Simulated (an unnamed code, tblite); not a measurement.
Species of one formula, C$_{4}$H$_{16}$Br$_{2}$N$_{4}$Ni (triplet), each relaxed with r2SCAN-D4/def2-SVP in the unnamed code.

The xTB rows come from tblite. B3LYP takes the VWN-RPA correlation. Correlated methods freeze 31 core orbitals; core or outer-core shells of Br, Ni are correlated, in sets that lack core-valence functions. Single mean-field runs in def2-TZVP are fitted with def2-universal-jkfit.

Other spin states weren't relaxed.

A: cis-NiBr2(en)2 (C4H16Br2N4Ni)

B: trans-NiBr2(en)2 (C4H16Br2N4Ni)

Problem. Estimate which lies lowest at each level, and how far above it the others are (kJ/mol).

Solution. 
```tsv
level	A	B
GFN1-xTB	8.6	0.0
GFN2-xTB	32.7	0.0
HF/def2-TZVP	56.9	0.0
PBE-D4/def2-SVP	51.1	0.0
PBE-D4/def2-TZVP	50.9	0.0
r2SCAN-D4/def2-TZVP	55.2	0.0
B3LYP-D4/def2-TZVP	54.8	0.0
PBE0-D4/def2-SVP	55.4	0.0
PBE0-D4/def2-TZVP	54.9	0.0
RPA@PBE/def2-TZVP	56.9	0.0
MP2/def2-TZVP	59.6	0.0
```
Point groups (tolerance 0.1 Å): A C2, B D2. A and B have the same bonds, so they are conformers or stereoisomers.

The unnamed code was a development build.
